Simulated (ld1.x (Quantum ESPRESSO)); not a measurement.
**How hard is this Eu (Z = 63) TM semilocal potential?**

```
Element                 : europium
Generator               : ld1.x (Quantum ESPRESSO) 7.5
Type                    : norm-conserving Troullier–Martins (semilocal form)
Functional              : PBE
Relativity              : scalar-relativistic
Frozen core             : [Kr] 4d10
Valence charge          : 17
Reference configuration : 4f7 5s2 5p6 5d0.5 6s1.5 6p0
Partial waves           : 5s (bound): rc 1.70 bohr; 5d (bound): rc 2.15 bohr; 4f (bound): rc 1.15 bohr; 5p (bound): rc 1.80 bohr
Local potential         : the p channel
Core correction         : a·sin(br)/r model core inside 1.00 bohr
```

Occupied shells without a wave of their own: 6s. They enter only through the test configuration that unscreens the potential, and ld1.x also counts them in the model core charge.

The pseudo-atom Hamiltonian at the reference potential is diagonalised in spherical Bessel functions j_l(qr) that vanish at 20 bohr, with q² up to the cutoff. All-electron valence levels (Ry): 5s -3.2392, 6s -0.2522, 5d -0.0928, 4f -0.1596, 5p -1.7067, 6p -0.0819.

Question: How do the lowest levels (Ry) of each channel move with the cutoff, and are there ghosts?

Answer:

| cutoff (Ry) | s #1 | s #2 | s #3 | d #1 | d #2 | f #1 | p #1 | p #2 | Σ f·Δε (mRy) |
| --- | --- | --- | --- | --- | --- | --- | --- | --- | --- |
| 8 | -2.9065 | -0.2325 | 0.0021 | -0.0678 | 0.0499 | 0.0554 | -1.6294 | -0.0761 | 2711.3 |
| 15 | -3.1304 | -0.2481 | -0.0006 | -0.0914 | 0.0459 | 0.0554 | -1.6661 | -0.0796 | 2008.0 |
| 25 | -3.2199 | -0.2594 | -0.0027 | -0.0927 | 0.0457 | 0.0553 | -1.6975 | -0.0809 | 1622.6 |
| 35 | -3.2235 | -0.2598 | -0.0028 | -0.0928 | 0.0457 | 0.0553 | -1.7052 | -0.0814 | 1568.4 |
| 50 | -3.2372 | -0.2607 | -0.0029 | -0.0928 | 0.0457 | 0.0553 | -1.7058 | -0.0814 | 1536.3 |
| 70 | -3.2385 | -0.2610 | -0.0030 | -0.0928 | 0.0457 | 0.0553 | -1.7067 | -0.0815 | 1528.1 |
| 100 | -3.2392 | -0.2610 | -0.0030 | -0.0928 | 0.0457 | 0.0553 | -1.7067 | -0.0815 | 1526.3 |
| 140 | -3.2392 | -0.2610 | -0.0030 | -0.0928 | 0.0457 | 0.0552 | -1.7067 | -0.0815 | 1525.3 |
| 180 | -3.2392 | -0.2610 | -0.0030 | -0.0928 | 0.0457 | -0.0747 | -1.7067 | -0.0815 | 616.1 |
| 260 | -3.2392 | -0.2610 | -0.0030 | -0.0928 | 0.0457 | -0.1618 | -1.7067 | -0.0815 | 6.7 |
| 400 | -3.2392 | -0.2610 | -0.0030 | -0.0928 | 0.0457 | -0.1627 | -1.7067 | -0.0815 | 0.0 |

Result: no extra level below or beside the all-electron valence levels (s, d, f, p tested); the semilocal form is local in each channel, so this says nothing of the separable form that plane-wave codes build from it; 10 mRy is reached at 260 Ry and 1 mRy at 300 Ry.

ld1.x takes every shell without a wave as core, so the model core holds the 6s electrons as well and exchange and correlation see them twice. This cancels in the reference configuration, but the file is broken for other ones, and its errors say nothing about a proper core correction. 3 of 7 tests not solved or not reliable.

Cost: the run behind this took 4.7 s on one thread (processor not recorded).
